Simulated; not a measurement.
The gradient vanishes at this geometry of TiF4.

```xyz
5

Ti     0.0000     0.0000     0.0000
F      1.4081     1.0377    -0.6370
F      1.0615    -1.3872     0.6438
F     -1.4107    -1.0796    -0.5565
F     -1.0588     1.4290     0.5498
```
Charge 0, spin multiplicity 3.

Minimum or saddle, according to PBE/def2-TZVP, unrestricted as run?

Saddle of order 2, 122i, 121i cm⁻¹. Modes (cm⁻¹): 122i, 121i, 91, 116, 141, 409, 439, 439, 554. The lowest imaginary mode moves mainly F4, F2, F5, F3, Ti1. Stepping along it and relaxing lowers the energy by 11.2 kcal/mol: the bonds are kept (that point against this one: F–Ti 1.78/1.97 against 1.86 Å; sorted bond angles differing by up to 36°, perhaps another electronic state), and the point group is then C2v (minimum). At the final point <S²> = 2.00. The multiplicity was held at 3; other spin states were not compared, and one may lie lower.
